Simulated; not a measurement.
The first iterations of a band of AlH$_{9}$O$_{2}$W (13 atoms, charge 0, multiplicity 1).

Computed with RKS PBE-D4/def2-SVP.

| Quantity | Value |
| --- | --- |
| movable images | 7 |
| climbing image | yes |
| spring | 5.0 eV/Å² |
| optimiser | quadratic models (default) |
| start path | through a guess of the saddle point |
| force threshold | 0.05 eV/Å |
| iteration limit | 60 |
| end points | relaxed |

First end point:

```xyz
13
Properties=species:S:1:pos:R:3
W 0.413 -0.115 0.411
H -0.348 0.150 1.922
H 1.992 0.470 -0.339
H -1.025 0.770 0.368
H -0.653 -0.414 -0.866
O 0.269 -2.033 0.210
H 0.801 -2.461 0.918
H 0.204 1.013 -0.832
O 1.272 1.936 1.355
Al 2.699 0.865 1.249
H 1.984 -0.557 1.811
H 4.222 1.270 1.359
H 0.795 2.156 2.173
```

Last end point:

```xyz
13
Properties=species:S:1:pos:R:3
W 0.593 -0.366 -0.465
H 0.913 0.781 3.605
H 1.461 -0.869 -1.852
H 0.309 1.285 -0.257
H -0.974 0.221 -0.729
O -0.582 -1.804 0.036
H -0.022 -2.576 0.290
H 0.338 0.506 -1.912
O 1.873 -0.018 0.881
Al 2.475 1.178 2.025
H 3.465 0.606 3.132
H 2.178 2.715 1.745
H 0.596 1.390 3.240
```

| iteration | highest image above the first end (eV) | largest band force component (eV/Å) |
| --- | --- | --- |
| 1 | 7.725 | 8.411 |
| 2 | 5.375 | 3.051 |
| 3 | 3.611 | 2.357 |
| 4 | 2.378 | 1.769 |
| 5 | 1.803 | 1.976 |
| 6 | 1.671 | 0.825 |
| 7 | 1.446 | 1.059 |
| 8 | 1.191 | 0.867 |
| 9 | 0.910 | 0.860 |
| 10 | 0.758 | 0.599 |

Does the band converge within its limit, and where does its top end?

The forces met the threshold. It ended after 30 iterations with the highest image 0.696 eV above the first end. The profile has 3 maxima (images 1, 3, 5) with wells between them (images 2, 4): this band takes more than one step, which may be the mechanism or a detour left from its start path. A vibrational analysis at the climbing image gives one clearly imaginary mode, 1219i cm⁻¹: a first-order saddle point. The orbitals stay closed-shell, which can raise the energy where a bond breaks towards radicals; this wasn't checked here.

Time of the run: 6.4 min on 4 threads of Arm Neoverse V1 (shared host), peak memory 0.19 GiB.
